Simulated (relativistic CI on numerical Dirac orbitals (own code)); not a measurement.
# Forbidden transitions in Bh54+

Calculated at this level of theory: Dirac-Coulomb-Breit CI, orbitals from a KLI potential per configuration, QED by a radiative potential, unscaled Slater integrals (own radial code, finite nucleus).

CI space (outside the closed core [Ar] 3d10 4p6 4d10): 4s2 4f7, 4s2 4f6 5s, 4s2 4f5 5s2, 4s 4f8, 4f9, 4f7 5s2. Levels of other configurations are missing.

```tsv
λ vac (nm)	Lower	Upper	Type	A (s⁻¹)	gf	Branching (%)
26.637	4s2 4f7 4D°_7/2 [1]	4s2 4f7 4F°_7/2 [15]	M1	5.17e+03	4.40e-07	22.5
28.388	4s2 4f7 4D°_7/2 [1]	4s2 4f7 4D°_5/2 [13]	M1	1.99e+04	1.45e-06	52.8
32.086	4s2 4f7 4D°_7/2 [1]	4s2 4f7 2G°_9/2 [10]	M1	2.32e+04	3.59e-06	94.2
33.204	4s2 4f7 6P°_7/2 [2]	4s2 4f7 6P°_5/2 [23]	M1	3.24e+05	3.21e-05	42.7
34.414	4s2 4f7 4D°_7/2 [1]	4s2 4f7 4D°_7/2 [7]	M1	1.78e+04	2.53e-06	50.5
35.007	4s2 4f7 6P°_7/2 [2]	4s2 4f7 2F°_5/2 [21]	M1	3.01e+04	3.31e-06	38.0
35.665	4s2 4f7 6P°_7/2 [2]	4s2 4f7 6D°_9/2 [20]	M1	1.78e+05	3.40e-05	36.2
39.660	4s2 4f7 4D°_7/2 [1]	4s2 4f7 4F°_5/2 [4]	M1	4.82e+05	6.82e-05	100.0
39.892	4s2 4f7 4D°_7/2 [1]	4s2 4f7 4H°_9/2 [3]	M1	2.43e+05	5.79e-05	98.9
41.292	4s2 4f7 4H°_9/2 [3]	4s2 4f7 6I°_11/2 [24]	M1	2.24e+05	6.87e-05	66.6
41.729	4s2 4f7 4K°_17/2 [5]	4s2 4f7 6I°_15/2 [25]	M1	1.50e+05	6.28e-05	59.1
41.843	4s2 4f7 4F°_5/2 [4]	4s2 4f7 6P°_5/2 [23]	M1	3.44e+05	5.42e-05	45.4
42.997	4s2 4f7 6P°_7/2 [2]	4s2 4f7 8S°_7/2 [19]	M1	7.06e+05	1.57e-04	95.4
44.747	4s2 4f7 4F°_5/2 [4]	4s2 4f7 2F°_5/2 [21]	M1	3.43e+04	6.17e-06	43.4
45.520	4s2 4f7 4H°_9/2 [3]	4s2 4f7 6D°_9/2 [20]	M1	2.13e+05	6.63e-05	43.3
46.156	4s2 4f7 4K°_17/2 [5]	4s2 4f7 6I°_17/2 [22]	M1	3.21e+05	1.84e-04	96.2
46.857	4s2 4f7 4D°_7/2 [7]	4s2 4f7 6D°_7/2 [26]	M1	2.72e+05	7.16e-05	58.5
48.143	4s2 4f7 2I°_13/2 [8]	4s2 4f7 6I°_15/2 [25]	M1	8.87e+04	4.93e-05	34.9
49.862	4s2 4f7 4D°_7/2 [7]	4s2 4f7 6P°_5/2 [23]	M1	7.17e+04	1.60e-05	9.4
50.767	4s2 4f7 2I°_13/2 [8]	4s2 4f7 6I°_11/2 [24]	M1	6.90e+04	3.20e-05	20.5
52.640	4s2 4f7 4D°_7/2 [1]	4s2 4f7 6P°_7/2 [2]	M1	3.33e+05	1.11e-04	100.0
53.922	4s2 4f7 6P°_7/2 [2]	4s2 4f7 4F°_7/2 [15]	M1	1.54e+04	5.36e-06	67.0
55.153	4s2 4f7 2H°_11/2 [6]	4s2 4f7 6D°_9/2 [20]	M1	5.02e+04	2.29e-05	10.2
55.162	4s2 4f7 4I°_15/2 [11]	4s2 4f7 6I°_15/2 [25]	M1	1.33e+04	9.69e-06	5.2
55.191	4s2 4f7 2G°_9/2 [10]	4s2 4f7 6I°_11/2 [24]	M1	3.61e+04	1.98e-05	10.7
55.624	4s2 4f7 4D°_7/2 [7]	4s2 4f7 6D°_9/2 [20]	M1	4.45e+04	2.06e-05	9.0
58.184	4s2 4f7 4H°_9/2 [3]	4s2 4f7 8S°_7/2 [19]	M1	2.84e+04	1.15e-05	3.8
61.617	4s2 4f7 6P°_7/2 [2]	4s2 4f7 4D°_5/2 [13]	M1	7.77e+03	2.65e-06	20.6
63.172	4s2 4f7 4I°_15/2 [11]	4s2 4f7 6I°_17/2 [22]	M1	1.28e+04	1.37e-05	3.8
99.395	4s2 4f7 6P°_7/2 [2]	4s2 4f7 4D°_7/2 [7]	M1	1.69e+04	2.00e-05	47.8
```

Terms are leading LS components. Brackets give the number of a level in order of energy, since labels repeat. The list gives strong lines, with weight on those to low levels, among the lowest 200 of 2202 levels, so that lines to higher ones, which can be the strongest, are missing. Levels whose partners in the same complex of configurations lie outside the list can be far off, and so can their lines. Rates are taken at the computed energies, electric ones in the length gauge.

At this charge energies of transitions that change n are usually good to better than 1 %, and those within a shell (Δn = 0) to a few per cent.

LS names give the leading component of a level, which can be under half, so a name can repeat, a term be missing and a line seem to break the LS rules.

The calculation behind this needed 0.99 s (wall time) on one thread (processor not recorded).
